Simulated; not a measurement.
`[OH][Al]([Cl])[Br]` + `C[CH2][GaH][NH2]` → `C[CH2][Al]([Cl])[Br]` + `[NH2][GaH][OH]`  (redistribution)

Calculated with an electronic-structure code (gas phase, PBE0-D4/def2-TZVP geometries, no zero-point term in ΔE). CBS: MP2 limit from def2 TZ/QZ plus the TZ coupled-cluster correction, frozen cores. DFT in def2-TZVPP. For Br, Ga outer-core shells are correlated without core-valence functions, which leaves a few kJ/mol of doubt a bond. Scalar relativity is left out up to krypton. Each species was taken in one conformer, which may not be the lowest.

```csv
level,ΔE (eV)
PBE-D4,0.56
BLYP-D4,0.60
r2SCANh-D4,0.61
CAM-B3LYP,0.61
LC-ωPBE,0.58
MP2/def2-SVP,0.55
HF/def2-QZVPP,0.58
MP2/CBS(def2),0.65
```

**Question.** What does CCSD(T)/CBS give? (Estimate.)

**Answer.** Computed: +0.64 eV. The listed levels differ from it by -0.08, -0.04, -0.03, -0.03, -0.06, -0.09, -0.06, 0.01 eV.

Largest T1 diagnostic among the species: 0.014.

From BLYP to BHLYP (50 % exact exchange), in def2-TZVPP and without D4, ΔE moves by +0.04 eV. Leaving LDA and LC-ωPBE aside and taking each functional with its dispersion term where it has one, the values, not all of them listed here, spread over 0.07 eV, from PBE-D4 to BHLYP-D4. LDA lies +0.03 eV from PBE without D4.

CCSD(T)/CBS has its own doubt, a few kJ/mol and more with outer-core shells, so smaller differences from it don't rank the levels.

Wall-clock times of runs on species here (5 to 12 atoms): BLYP-D4/def2-TZVPP single point (4 runs), 1.2 to 4.4 s each; PBE0-D4/def2-TZVP vibrational analysis (4 runs), 56 s to 5.9 min each. They ran on 2 to 4 threads of Arm Neoverse N1 or Arm Neoverse V1 (where recorded). Some hosts were shared with other jobs. The program was a development build.
